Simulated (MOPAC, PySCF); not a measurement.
Constitutional and geometric isomers with formula CH4B2O. Isolated molecules, 0 K electronic values unless said otherwise. One relaxed conformer stands for each flexible species; it need not be the lowest. Strings in code marks are SMILES.

Quantity: electronic energy of isomers of CH4B2O relative to `BCB=O`, in kcal/mol. Semi-empirical values (MOPAC) are differences of heats of formation.

Level 1: B3LYP/3-21G // B3LYP-D3(BJ)/def2-TZVP (PySCF)
Level 2: M06-2X/6-31G* // B3LYP-D3(BJ)/def2-TZVP (PySCF)
Level 3: HF/STO-3G // B3LYP-D3(BJ)/def2-TZVP (PySCF)
Level 4: PM6 // B3LYP-D3(BJ)/def2-TZVP (MOPAC)

```
species   level 1  level 2  level 3  level 4
--------  -------  -------  -------  -------
`BOB=C`      10.5     18.1     26.8     20.3
`B=BCO`     137.3    134.2    164.5    147.4
`B1BOC1`     57.3     51.5     42.5     46.4
`BBC=O`      86.6     79.3     84.8     77.9
`C=BBO`      41.0     46.6     64.5     51.4
```
